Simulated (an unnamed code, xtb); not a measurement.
Two structures of Al2F2H2N

Structure a is `[F][Al][NH][AlH][F]`, a doublet and structure b is a doublet given by its coordinates. Both are isolated molecules in the gas phase, relaxed with PBE0-D3(BJ)/def2-SVP; the shapes shown needn't be the lowest conformers.

a (Å):

```xyz
7

Al    1.0082    0.0479   -0.6623
Al   -1.1241    1.5961    1.2117
F    -2.7277    2.0573    1.3069
F     1.1935   -0.7694   -2.1015
N    -0.5993    0.6849   -0.2423
H     2.2491    0.2365    0.2860
H    -1.3507    0.5174   -0.9160
```

b (Å):

```xyz
7

Al    0.1643    0.4786    0.0061
Al   -1.9314   -1.0994    0.0249
F     1.2740    0.4047    1.2455
F     0.1055    1.9323   -0.8040
N    -0.3903   -1.0549   -0.8207
H    -1.5278    0.3240    0.8557
H     0.0730   -1.6304   -1.5139
```

Close contacts (Å): Al1–Al2 2.62, Al1–F3 1.67, Al1–F4 1.67, Al1–N5 1.83, Al2–N5 1.76, Al1–H6 1.90, Al2–H6 1.70, N5–H7 1.01.

Question: Which of the two would you expect CCSD(T)/def2-SVP + ΔMP2/def2-TZVPP electronic energies to favour?

Answer: Not settled: CCSD(T)/def2-SVP + ΔMP2/def2-TZVPP gives E(b) − E(a) = +0.057 eV, but this leans on the basis-set step: CCSD(T) alone gives +0.002 eV.

The same difference at several levels:

```csv
level,geometry,E(b) − E(a) (eV),departure from the last row (eV),"job, with rough time for the two"
PBE0-D3(BJ)/def2-SVP,PBE0-D3(BJ)/def2-SVP,−0.004,−0.061,"optimisation, 1.7 min"
HF/def2-SVP,PBE0-D3(BJ)/def2-SVP,+0.252,+0.195,part of the CCSD(T) run
MP2/def2-SVP,PBE0-D3(BJ)/def2-SVP,+0.047,−0.010,part of the CCSD(T) run
CCSD(T)/def2-SVP,PBE0-D3(BJ)/def2-SVP,+0.002,−0.055,single point
CCSD(T)/def2-SVP + ΔMP2/def2-TZVPP,PBE0-D3(BJ)/def2-SVP,+0.057,,"single point, 65 s"
```

PBE0-D3(BJ)/def2-SVP, CCSD(T)/def2-SVP find them nearly level. The largest departure from CCSD(T)/def2-SVP + ΔMP2/def2-TZVPP is that of HF/def2-SVP, 0.195 eV. Levels run at GFN2-xTB geometries aren't shown. The last row adds to CCSD(T) the change of the MP2 difference between the two basis sets, here +0.055 eV.

With harmonic frequencies from PBE0-D3(BJ)/def2-SVP (ideal gas, rigid rotor, one conformer each, 298.15 K, 1 atm): on the last row, ΔE + ΔZPE = +0.091, ΔH = +0.068, ΔG = +0.138 eV.

Open shells are spin-unrestricted. The correlated steps freeze 13 core orbitals. Programs: unnamed code; the last row on 2 threads of Intel(R) Xeon(R) Platinum 8259CL CPU @ 2.50GHz (Skylake/Cascade Lake) on a shared host.

14 timed runs behind this (inputs of 7 atoms), on 2 threads of Intel Xeon Platinum 8259CL (Skylake/Cascade Lake). The machines were shared, and the unnamed code was a development build.
